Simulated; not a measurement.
All-electron atom: neutral dubnium in [Rn] 5f14 6d2.5 7s2 6f0.5 (fractional occupations, a model configuration).

Method: Dirac Kohn-Sham, exchange-only LDA, spin-unpolarised, spherical densities, point nucleus; open shells fill j = l - 1/2 first; computed with a radial shooting solver on a logarithmic mesh with Libxc functionals.

Energy parts (hartree):
total: -39762.1416
kinetic: 53850.5112
electron-nucleus: -107489.9713
Hartree: 14464.6338
exchange: -587.3152

Orbitals (lengths in bohr, moments of r in powers of bohr; <r^-3> diverges for s and p1/2; r(max) is where P^2 peaks; r(90%) holds 90 % of the orbital's charge):
\begin{tabular}{lrrrrrr}
orbital & occ. & eigenvalue (hartree) & <r^-3> & r(max) & <r^2> & r(90%) \\ \hline
1s1/2 & 2 & -5942.273 & - & 0.006171 & 0.0001744 & 0.0208 \\
2s1/2 & 2 & -1170.844 & - & 0.03897 & 0.002512 & 0.0727 \\
2p1/2 & 2 & -1132.673 & - & 0.02652 & 0.001672 & 0.0621 \\
2p3/2 & 4 & -853.9210 & 57720 & 0.03736 & 0.002826 & 0.0784 \\
3s1/2 & 2 & -307.5085 & - & 0.1113 & 0.01645 & 0.177 \\
3p1/2 & 2 & -290.3792 & - & 0.1021 & 0.01457 & 0.169 \\
3p3/2 & 4 & -223.9585 & 15200 & 0.1233 & 0.02057 & 0.199 \\
3d3/2 & 4 & -198.7226 & 2741 & 0.09369 & 0.01517 & 0.177 \\
3d5/2 & 6 & -186.5336 & 1928 & 0.09904 & 0.01672 & 0.185 \\
4s1/2 & 2 & -84.29723 & - & 0.2466 & 0.07453 & 0.368 \\
4p1/2 & 2 & -76.34390 & - & 0.2416 & 0.07318 & 0.367 \\
4p3/2 & 4 & -57.91373 & 4306 & 0.2812 & 0.09820 & 0.424 \\
4d3/2 & 4 & -45.90184 & 750.6 & 0.2673 & 0.09444 & 0.423 \\
4d5/2 & 6 & -42.74809 & 510.4 & 0.2779 & 0.1018 & 0.439 \\
4f5/2 & 6 & -26.91274 & 135.5 & 0.2294 & 0.08969 & 0.426 \\
4f7/2 & 8 & -26.01191 & 124.2 & 0.2339 & 0.09300 & 0.433 \\
5s1/2 & 2 & -20.26621 & - & 0.4963 & 0.2966 & 0.725 \\
5p1/2 & 2 & -16.89844 & - & 0.5045 & 0.3133 & 0.750 \\
5p3/2 & 4 & -11.88598 & 1162 & 0.5815 & 0.4208 & 0.869 \\
5d3/2 & 4 & -7.09932 & 177.2 & 0.6089 & 0.4946 & 0.956 \\
5d5/2 & 6 & -6.37254 & 117.7 & 0.6322 & 0.5368 & 0.996 \\
6s1/2 & 2 & -3.14399 & - & 1.022 & 1.380 & 1.58 \\
6p1/2 & 2 & -2.08372 & - & 1.095 & 1.677 & 1.76 \\
6p3/2 & 4 & -1.24853 & 176.9 & 1.312 & 2.520 & 2.17 \\
5f5/2 & 6 & -0.97207 & 19.28 & 0.7167 & 0.9494 & 1.39 \\
5f7/2 & 8 & -0.84972 & 17.14 & 0.7320 & 1.012 & 1.44 \\
7s1/2 & 2 & -0.30401 & - & 2.607 & 10.53 & 4.47 \\
6d3/2 & 2.5 & -0.20591 & 11.29 & 1.764 & 6.628 & 3.72 \\
6d5/2 & 0 & -0.16289 & 6.575 & 1.897 & 8.024 & 4.11 \\
6f5/2 & 0.5 & -0.00442 & 0.00005024 & 31.14 & 1198 & 45.7 \\
6f7/2 & 0 & -0.00442 & 0.00005040 & 31.14 & 1198 & 45.7 \\
\end{tabular}

The highest occupied level is 6f5/2 at -0.120 eV. The configuration is held as typed, so some empty levels lie below it. The density falls to 0.001 e/bohr^3 at r = 4.71 bohr.

The calculation behind this took 0.26 s of wall time on one thread (processor not recorded).
